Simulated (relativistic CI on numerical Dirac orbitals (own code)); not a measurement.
Radial Dirac CI calculation of U+.

Command:

```sh
python run_levels.py task.json out
```

Input:

```
atom U  Z=92  charge=1  electrons=91
nucleus A=238  rms_radius_fm=5.8571
hamiltonian dirac-coulomb  breit=on  qed=off  c_scale=1
orbitals kli  potential=per-configuration
slater_scale 1
correlation none
mixing on
grid step=0.008 r_max=161.8
scf mixing=0.4 start=green max_iterations=150 tolerance=2e-08 node_fill=0.05
configurations
  [Rn] 5f3 7s2
end
```

Output:

```
SCF 1: [Rn] 5f3 7s2
 iter      energy (Ha)   residual   last orbital (Ha)
    1    -28025.182227   2.19e+00     -0.51926
    2    -28049.133655   9.12e-01     -0.41539
    3    -28051.434015   4.35e-01     -0.47875
    4    -28051.961315   1.02e-01     -0.54427
    5    -28051.966863   1.43e-01     -0.57210
    6    -28051.978610   7.13e-02     -0.42384
    7    -28051.977499   1.50e-01     -0.35577
    8    -28051.976928   1.55e-01     -0.35252
    9    -28051.977214   1.51e-01     -0.35565
   10    -28051.978481   1.40e-01     -0.36162
   11    -28051.978695   1.02e-01     -0.41691
   12    -28051.979075   1.98e-01     -0.28017
   13    -28051.979479   3.02e-01     -0.15804
   14    -28051.978278   3.26e-02     -0.52883
   15    -28051.978581   2.34e-03     -0.58475
   16    -28051.978685   2.90e-04     -0.58563
   17    -28051.978729   5.48e-04     -0.58552
   18    -28051.978750   1.83e-04     -0.58537
   19    -28051.978749   1.68e-05     -0.58552
   20    -28051.978748   1.21e-05     -0.58550
   21    -28051.978746   7.44e-07     -0.58552
   22    -28051.978746   1.90e-07     -0.58552
   23    -28051.978746   1.71e-08     -0.58552
orbital energies (Ha): 5d3/2 -4.2436  5d5/2 -3.9530  6s -2.2186  6p1/2 -1.5705  6p3/2 -1.2445  7s -0.5855  5f5/2 -0.6047  5f7/2 -0.5747
configuration averages (Ha): Dirac-Coulomb, Breit, QED
  5f3                         -28051.978746   37.565165    0.000000
levels: no., configuration, term, J, E (cm-1), weight
   1 5f3                    4I*  9/2              0.0  0.89
   2 5f3                    4I*  11/2          3994.7  0.97
   3 5f3                    4I*  13/2          7812.9  0.97
   4 5f3                    4F*  3/2          11037.7  0.77
   5 5f3                    4I*  15/2         11418.9  0.91
   6 5f3                    2H*  9/2          12064.5  0.50
   7 5f3                    4F*  5/2          13578.5  0.91
   8 5f3                    4S*  3/2          14707.5  0.75
   9 5f3                    4F*  7/2          14886.2  0.61
  10 5f3                    4G*  5/2          16780.4  0.94
  11 5f3                    4F*  9/2          17698.3  0.66
  12 5f3                    4G*  7/2          18013.0  0.50
  13 5f3                    2H*  11/2         18310.5  0.84
  14 5f3                    2K*  13/2         19048.0  0.94
lowest total energy -28014.529028 Ha
end: converged
```

Against the reference input this run has: QED terms off, grid step 0.008. The reference run ends at -27988.095549 Ha with Breit and QED terms.

With so few configurations and no correlation, terms lie too far apart (by 10 to 50 % or more near neutrality), their order can be wrong, and levels of other configurations are missing. Terms and fine structure of an open d or f shell near neutrality can be off by tens of per cent either way.
